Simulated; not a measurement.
`C#CS[SiH3]` + `[OH][Zn][O][SiH3]` → `[SiH3][O][Zn][O][SiH3]` + `C#CS`  (ligand exchange at the Si–S bond)

Computed with an electronic-structure code on PBE0-D4/def2-TZVP structures; ΔE is electronic, products minus reactants. CCSD(T)/CBS adds triple-zeta CCSD(T) − MP2 to the extrapolated MP2 energy (def2 sets, frozen cores). This one scheme is used for every species. DFT in def2-TZVPP. B3LYP here is the variant with VWN-RPA as its local correlation; programs differ in this. HSE06 is defined as in plane-wave codes. Scalar relativity is left out up to krypton. Each species was taken in one conformer, which may not be the lowest.

`C#CS[SiH3]`:

```xyz
8

C     0.368    2.203    0.683
C    -0.318    1.408    0.092
S    -1.302    0.331   -0.744
Si   -0.109   -1.421   -0.360
H     0.972    2.907    1.204
H     1.245   -1.243   -0.936
H    -0.022   -1.661    1.099
H    -0.833   -2.524   -1.038
```

`[OH][Zn][O][SiH3]`:

Cartesian coordinates in Å:
```
O 1.556 -2.281 -1.726
Zn 0.481 -1.170 -0.881
O -0.696 -0.204 -0.009
Si -0.844 1.069 0.987
H 2.201 -1.864 -2.301
H -2.269 1.213 1.389
H -0.018 0.904 2.218
H -0.412 2.333 0.323
```

`[SiH3][O][Zn][O][SiH3]`:

Cartesian coordinates in Å:
```
Si -1.640 1.982 -1.713
O -1.522 0.490 -1.077
Zn -0.560 -0.485 0.013
O 0.290 -1.558 1.104
Si 1.765 -1.873 1.710
H -1.926 2.999 -0.661
H -2.745 1.998 -2.706
H -0.377 2.384 -2.396
H 2.334 -0.682 2.405
H 1.660 -2.988 2.686
H 2.721 -2.267 0.635
```

`C#CS`:

Cartesian coordinates in Å:
```
C -0.365 -0.728 -0.949
C 0.097 -0.187 0.022
S 0.810 0.448 1.404
H -0.779 -1.195 -1.810
H 0.237 1.663 1.333
```

```tsv
level	ΔE (kJ/mol)
PBE-D4	-27.5
B3LYP-D4	-46.3
r2SCANh-D4	-43.1
HSE06-D4	-35.6
PBE	-29.5
SCS-MP2/def2-TZVPP	-52.4
HF/def2-QZVPP	-75.4
MP2/def2-QZVPP	-43.6
```

(1) What does CCSD(T)/CBS give? (An estimate is asked.)

Largest T1 diagnostic among the species: 0.016.

## Answers

(1) The calculation gave: -46.6 kJ/mol. The listed levels differ from it by 19.1, 0.3, 3.5, 11.0, 17.1, -5.8, -28.8, 3.0 kJ/mol.

From r2SCAN to r2SCAN0 (25 % exact exchange), in def2-TZVPP and without D4, ΔE moves by −4.3 kJ/mol. At CCSD(T), def2-SVP lies −20.8 kJ/mol from the extrapolated value and def2-TZVPP −3.3 kJ/mol. In def2-TZVPP, CCSD(T) changes the Hartree–Fock value by +23.8 kJ/mol (the triples alone add +4.6 kJ/mol) and MP2 changes it by +28.8 kJ/mol.

CCSD(T)/CBS has its own doubt, a few kJ/mol, so smaller differences from it don't rank the levels.

Wall-clock times of runs on species here (5 to 11 atoms): CCSD(T)/def2-SVP single point (2 runs), 0.8 to 2.8 s each on 2 threads; PBE-D4/def2-TZVPP single point (4 runs), 1.6 to 7.5 s each on 2 to 4 threads, plus one NVIDIA H100 GPU for one of the runs; B3LYP-D4/def2-TZVPP single point (4 runs), 2.5 to 6 s each on 2 to 4 threads, plus one NVIDIA H100 GPU for one of the runs; MP2/def2-QZVPP single point, 22 s on 2 threads; PBE0-D4/def2-TZVP relaxation (4 runs), 15 to 67 s each on 2 to 4 threads, plus one NVIDIA H100 GPU for one of the runs; CCSD(T)/def2-QZVPP single point, 2.2 min on 2 threads. They ran on various AMD EPYC and Arm Neoverse processors (where recorded). Some hosts and some GPUs were shared, so the times are rough. The program was a development build.
